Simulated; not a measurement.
Trial structure: SiCH2, start arrangement: linear.

```xyz
4

Si     0.0000     0.0000    -0.8475
C      0.0000     0.0000     1.0225
H      0.0000     0.0000    -2.2675
H      0.0000     0.0000     2.0925
```
Charge 0, spin multiplicity 1.

The numbers are results of frozen-core CCSD(T)/def2-TZVP, restricted, not measurements.

After 6 energy evaluations the energy has fallen by 27.5 kcal/mol and the network of the start is kept, and the end is a linear chain H–Si–C–H. The end point (C∞v): saddle of order 2, 492i, 492i cm⁻¹. The lowest imaginary mode moves mainly H3, H4. The symmetry of the start probably held the run here.
Displaced along the imaginary mode, the structure relaxes by a further 7.92 kcal/mol and now the bonds are those of the previous point: a trans-bent chain H–Si–C–H (now against before: C–Si 1.66 against 1.60 Å; sorted bond angles differing by up to 55°). The end point (Cs): minimum.

Final geometry:
Distances (Å): Si1–C2 1.662, Si1–H3 1.479, C2–H4 1.081; angles (°): C2–Si1–H3 124.6, Si1–C2–H4 150.6.

Another start of this set ends 35.2 kcal/mol lower at this level (C=[Si]; C2v). The log notes that the restricted HF determinant, a minimum among restricted ones, is lowered by spin polarisation, as is common in HF with low-lying triplets, stretched bonds or diradicals. The multiplicity was held at 1; other spin states were not compared, and one may lie lower. At the end point: The T1 diagnostic is 0.059, a warning sign for a single-reference method. Bonds are judged by distance (1.2 times the sum of covalent radii, 1.32 for bridging hydrogen, 1.5 where pieces are held stiffly; atoms across a flat four-ring of two O, N, S or halogen bridges, and doubly bridged s-block atoms, are not joined).
